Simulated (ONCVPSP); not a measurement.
**copper: excitation energies, all-electron against ONCV**

* Element: Cu (Z = 29)
* Generator: ONCVPSP 4.0.1
* Type: optimised norm-conserving Vanderbilt (ONCV)
* Functional: PBEsol
* Relativity: scalar-relativistic
* Frozen core: [Ne]
* Valence charge: 19
* Reference configuration: 3s2 3p6 3d10 4s1
* Partial waves: 3s+4s: rc 1.05 bohr, ncon 4, nbas 8, qcut 9.2 1/bohr, 2 projectors; 3p: rc 0.70 bohr, ncon 4, nbas 7, qcut 12.5 1/bohr, 2 projectors, debl 2.6 Ha; 3d: rc 1.20 bohr, ncon 4, nbas 8, qcut 13.4 1/bohr, 2 projectors, debl 3 Ha
* Local potential: polynomial inside 0.60 bohr (lpopt 5, dvloc0 0 Ha)
* Core correction: Teter function fitted to the true core (icmod 2), fcfact 0.6

In the p channel the program set the typed energies aside and used -2.646, 0.250 Ha.

Energies are relative to the spin-unpolarised reference configuration 3s2 3p6 3d10 4s1; without spin polarisation the order of configurations can differ from experiment. Not all tests gave a result: 1 of 4 tests not solved or not reliable.

```json
{"valence configuration": "3s2 3p6 3d10 4s0", "charge": "+1", "ΔE all-electron (eV)": "8.106", "error AE − PS (meV)": "+3.0"}
{"valence configuration": "3s2 3p6 3d9 4s0", "charge": "+2", "ΔE all-electron (eV)": "29.419", "error AE − PS (meV)": "+0.1"}
{"valence configuration": "3s2 3p5 3d10 4s1", "charge": "+1", "ΔE all-electron (eV)": "79.402", "error AE − PS (meV)": "-26"}
```

Timing: the ONCVPSP run behind this needed 7.6 s of wall time on one thread (processor not recorded). Launch command: `oncvpsp.x < Cu.dat > Cu.out`.
